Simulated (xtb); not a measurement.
GeI$_{3}$, charge +1, singlet, geometry from GFN2-xTB (a state made from the parent by changing its charge); GFN1-xTB (xtb).

Here is a job for xtb.
```
$ xtb mol.xyz --gfn 1 --chrg 1 --opt --json

# file mol.xyz
4

I      2.30364663    -0.96409997     0.05148080
Ge     0.00000000     0.00000000     0.00000000
I     -1.98717143    -1.51324802    -0.01252948
I     -0.31647520     2.47734799    -0.03895132
```

It wrote (shortened):

```
   ID    Z sym.   atoms
    1   53 I      1, 3, 4
    2   32 Ge     2

           -------------------------------------------------
          |                Calculation Setup                |
           -------------------------------------------------

           -------------------------------------------------
          |                 G F N 1 - x T B                 |
           -------------------------------------------------

          ...................................................
          :                      SETUP                      :
          :.................................................:
          :  # basis functions                  40          :
          :  # atomic orbitals                  36          :
          :  # shells                           12          :
          :  # electrons                        24          :
          :  # halogen bonds                     0          :
          :  max. iterations                   250          :
          :  Hamiltonian                  GFN1-xTB          :
          :  restarted?                      false          :
          :  GBSA solvation                  false          :
          :  PC potential                    false          :
          :  electronic temp.          300.0000000     K    :
          :  accuracy                    1.0000000          :
          :  -> integral cutoff          0.2500000E+02      :
          :  -> integral neglect         0.1000000E-07      :
          :  -> SCF convergence          0.1000000E-05 Eh   :
          :  -> wf. convergence          0.2000000E-04 e    :
          :  Broyden damping             0.4000000          :
          :  net charge                          1          :
          :  unpaired electrons                  0          :
          ...................................................

 iter      E             dE          RMSdq      gap      omega  full diag
   1    -13.2315317 -0.132315E+02  0.682E+00    3.46       0.0  T
   2    -12.9472435  0.284288E+00  0.538E+00    4.35       1.0  T
   3    -12.7669558  0.180288E+00  0.770E+00    3.15       1.0  T
   4    -13.2808997 -0.513944E+00  0.955E-01    3.65       1.0  T
   5    -13.2900230 -0.912328E-02  0.280E-01    3.72       1.0  T
   6    -13.2906616 -0.638561E-03  0.187E-02    3.74       2.7  T
   7    -13.2906632 -0.166810E-05  0.620E-03    3.74       8.1  T
   8    -13.2906635 -0.251447E-06  0.218E-03    3.74      22.9  T
[...]
         :: total energy             -13.264224299497 Eh    ::
 * total energy  :   -13.2642243 Eh     change       -0.1151079E-11 Eh
 * total energy  :   -13.2399493 Eh     change        0.2427503E-01 Eh
 * total energy  :   -13.2667577 Eh     change       -0.2680846E-01 Eh
 * total energy  :   -13.2668213 Eh     change       -0.6354500E-04 Eh
 * total energy  :   -13.2668272 Eh     change       -0.5901551E-05 Eh
 * total energy  :   -13.2668288 Eh     change       -0.1631465E-05 Eh
   *** GEOMETRY OPTIMIZATION CONVERGED AFTER 6 ITERATIONS ***
         :: total energy             -13.266828813422 Eh    ::
[...]
        14                         -0.4628032             -12.5935
        15                         -0.3494438              -9.5089
        16                         -0.3494390              -9.5087
        17                         -0.3088458              -8.4041
        18                         -0.2951436              -8.0313
        19                         -0.2951407              -8.0312
        20                         -0.2711594              -7.3786
        21                         -0.2711570              -7.3786
        22                         -0.2634772              -7.1696
        23                         -0.2611452              -7.1061
       ...                                ...                  ...
        36                          0.2963492               8.0641
      -------------------------------------------------------------
                  HL-Gap            0.1504631 Eh            4.0943 eV
             Fermi-level           -0.5450411 Eh          -14.8313 eV

  Mulliken/CM5 charges         n(s)   n(p)   n(d)
     1I     0.16118  0.20556   2.032  4.827 -0.021
     2Ge    0.51643  0.38331   1.296  1.321  0.867
     3I     0.16120  0.20558   2.032  4.827 -0.021
     4I     0.16118  0.20556   2.032  4.827 -0.021

Wiberg/Mayer (AO) data.
largest (>0.10) Wiberg bond orders for each atom

 ---------------------------------------------------------------------------
     #   Z sym  total        # sym  WBO       # sym  WBO       # sym  WBO
 ---------------------------------------------------------------------------
     1  53 I    1.633 --     2 Ge   1.457
     2  32 Ge   4.372 --     3 I    1.457     4 I    1.457     1 I    1.457
     3  53 I    1.633 --     2 Ge   1.457
     4  53 I    1.633 --     2 Ge   1.457
 ---------------------------------------------------------------------------

Topologies differ in total number of bonds
Writing topology from bond orders to xtbtopo.mol

 dipole moment from electron density (au)
     X       Y       Z
  -0.0001  -0.0001  -0.0000  total (Debye):    0.000

optimized geometry written to: xtbopt.xyz

           -------------------------------------------------
          | TOTAL ENERGY              -13.266828813422 Eh   |
          | GRADIENT NORM               0.000027493380 Eh/α |
          | HOMO-LUMO GAP               4.094310175044 eV   |
           -------------------------------------------------

normal termination of xtb
```
